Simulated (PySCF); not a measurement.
# EPR parameters of C8H11

C8H11 (doublet state).
Geometry (GFN2-xTB, Å), atoms numbered from 1 in this order:
```
atom  x, y, z in Å
C1    -2.8308    0.1464   -0.0279
C2    -1.7021   -0.6733   -0.5412
C3    -0.3690   -0.3392   -0.3859
C4     0.6282   -1.1452   -0.8876
C5     2.0826   -0.8684   -0.7698
C6     2.3841    0.3998   -0.0398
C7     1.4496    1.1926    0.4523
C8    -0.0185    0.9320    0.3455
H9    -3.7861   -0.3133   -0.2659
H10   -2.7670    0.2677    1.0564
H11   -2.8143    1.1507   -0.4587
H12   -1.9433   -1.5841   -1.0678
H13    0.3525   -2.0505   -1.4101
H14    2.5337   -0.8276   -1.7722
H15    2.5793   -1.7080   -0.2616
H16    3.4320    0.6447    0.0694
H17    1.7195    2.1023    0.9734
H18   -0.4470    0.9003    1.3545
H19   -0.4933    1.7822   -0.1593
```

The hyperfine couplings belong to this conformer and change with its torsions.

As a line formula: `C[CH]C1=CCC=CC1` [radical].

Computed, not measured: PySCF, UKS B3LYP, pcH-1 on C H, non-relativistic, mean-field spin-orbit, GIAO. Isolated species at its GFN2-xTB geometry (one conformer only). Couplings are sensitive to structure, and on GFN2-xTB geometries they can be far from those on DFT ones. The SCF solution wasn't tested for stability. ⟨S²⟩ is 0.776 where a pure state has 0.75.

```
g1, g2, g3        : 2.00217, 2.00276, 2.00294
g_iso             : 2.00263
Form of g         : rhombic: the two nearest values differ by 24 % of g3 − g1
⟨S²⟩              : 0.7759 (exact 0.7500)
α and β electrons : 30, 29
Basis functions   : 310
```

Isotropic coupling and dipolar principal values T1 to T3, in MHz:

```csv
atom,isotope,a_iso,T1,T2,T3,Mulliken spin population
C1,13C,-23.6,-1.7,0.7,1.0,-0.06
C2,13C,58.3,-53.7,-52.5,106.2,0.67
C3,13C,-48.3,-28.6,11.9,16.7,-0.25
C4,13C,54.4,-50.1,-48.7,98.7,0.62
C5,13C,-21.0,-1.5,0.4,1.0,-0.05
C6,13C,1.4,-1.0,0.4,0.6,0.01
C7,13C,-1.7,-0.8,-0.2,1.0,0.00
C8,13C,5.3,-1.0,0.0,1.0,0.02
H9,1H,2.1,-3.4,-2.6,6.0,0.00
H10,1H,77.3,-3.6,-2.5,6.1,0.03
H11,1H,77.8,-3.6,-2.5,6.1,0.03
H12,1H,-41.8,-22.3,-1.7,24.0,-0.03
H13,1H,-37.7,-19.9,-2.2,22.1,-0.03
H14,1H,62.4,-3.4,-2.4,5.9,0.03
H15,1H,62.7,-3.4,-2.4,5.9,0.03
H16,1H,-1.6,-1.3,-1.0,2.2,0.00
H17,1H,0.5,-0.8,-0.5,1.3,0.00
H18,1H,-14.6,-2.1,-0.9,3.1,-0.01
H19,1H,-14.6,-2.1,-0.9,3.1,-0.01
```

The Mulliken spin populations are largest on C2 (+0.67), C4 (+0.62) and C3 (-0.25). The positive populations add up to 1.43 and the negative ones to -0.43, together 2S = 1. The angles at C2 add up to 360.0°, so it is planar; its axial dipolar tensor and the negative coupling of its proton fit spin in a p orbital normal to that plane.

Axes: g3 points within 2° of the C4–H13 bond.

Under fast tumbling the dipolar parts average out, and these isotropic splittings remain: 2 × 1H (H14/H15, I = 1/2, 3 lines) with 2.23 mT, 3 × 1H (H9/H10/H11, I = 1/2, 4 lines) with 1.87 mT, 1 × 1H (H12, I = 1/2, 2 lines) with 1.49 mT, 1 × 1H (H13, I = 1/2, 2 lines) with 1.34 mT, 2 × 1H (H18/H19, I = 1/2, 3 lines) with 0.52 mT and 1 × 1H (H16, I = 1/2, 2 lines) with 0.06 mT.

Class means assume fast exchange of nuclei equivalent by connectivity; if that motion is slow, each nucleus keeps its own coupling. The three 1H nuclei of mean +52.4 MHz run from 2.1 to 77.8 MHz in the frozen geometry.

The 13C coupling of C2 (58.3 MHz) shows only in satellite lines or after enrichment, since that isotope makes up about 1.07 % of natural carbon.

Time: 1.8 min. Hardware: one thread, x86-64 server, no GPU, on a shared host.
